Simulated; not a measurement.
Reactions of CH₃BF₂S, SMILES `FBSCF`.

Isolated molecules relaxed with PBE0-D4/def2-TZVP; ΔE leaves out vibrations. CBS: MP2 limit from def2 TZ/QZ plus the TZ coupled-cluster correction, frozen cores. This one scheme is used for every species. Elements past krypton have def2 core potentials. For Sn outer-core shells are correlated without core-valence functions, which leaves a few kJ/mol of doubt a bond. Each species was taken in one conformer, which may not be the lowest.

Question: Order these by ΔE at CCSD(T)/CBS, lowest first. (Estimate.)
A. `FBSCF` + `N[CH2][SnH3]` → `FBN[CH2][SnH3]` + `FCS`
B. `FBSCF` + `S[Si](Cl)(Cl)Cl` → `FB[Si](Cl)(Cl)Cl` + `FCSS`
C. `FBSCF` + `[SiH3][SiH3]` → `FB[SiH2][SiH3]` + `FCS`
D. `FBSCF` + `CC#N` → `N#CBF` + `CSCF`
E. `FBSCF` → `[CH]F` + `FBS`

Answer: A (-65.5 kJ/mol), D (+73.9 kJ/mol), C (+101.5 kJ/mol), B (+189.7 kJ/mol), E (+354.4 kJ/mol).

Largest T1 diagnostic: 0.018, for `[CH]F`.

Wall times of runs on species here: PBE0-D4/def2-TZVP vibrational analysis (14 runs), 5.5 s to 3.5 min each. They ran on 2 to 4 threads of various Arm Neoverse and Intel Xeon processors (where recorded). Some shared hosts; development build.
